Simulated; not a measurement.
The numbers below are computed, except where a source is named.
Species: Rh III. Configuration: [Kr] 4d7 (the NIST ground configuration). Level of theory: scalar-relativistic Kohn-Sham, LDA (Slater exchange, VWN5 correlation), spin-polarised, spherical densities, finite nucleus; open shells are filled with parallel spins first (spin-orbit coupling, left out, can overturn this in heavy ions); Fermi nuclear charge, rms radius 4.4945 fm (a radial shooting solver on a logarithmic mesh with Libxc functionals).

Local quantities along the radius. ELF = 1/(1 + alpha^2) is the electron localisation function; alpha = (tau - tau_W)/tau_unif compares the Pauli kinetic energy density with that of the uniform gas (summed over spins). tau is taken from the large components.

```
   r/bohr * ELF (the largest magnitude, 1, reaches the edge; | marks zero)
 0.001476 |                                                      *
 0.001968 |                                                      *
 0.002604 |                                                      *
 0.003473 |                                                      *
 0.004595 |                                                      *
 0.006129 |                                                      *
 0.008109 |                                                      *
  0.01082 |                                                      *
  0.01431 |                                                     *
  0.01909 |                                                    *
  0.02526 |                                               *
  0.03368 |                                *
  0.04457 |                 *
  0.05944 |                    *
  0.07865 |                                  *
   0.1049 |                                         *
   0.1388 |                                *
   0.1851 |                *
   0.2449 |                         *
   0.3267 |                                         *
   0.4323 |                                      *
   0.5765 |            *
   0.7628 |                   *
    1.017 |                                         *
    1.346 |                                    *
    1.795 |                    *
    2.376 |      *
    3.169 |*
    4.192 *
    5.592 *
```

On this mesh the ELF has minima near r = 0.051, 0.19, 0.67 bohr, which separate the shells, and maxima near 0.10 (0.76), 0.38 (0.77), 1.0 (0.76).

Run time: the calculation behind this needed 0.19 s of wall time on one thread (processor not recorded).
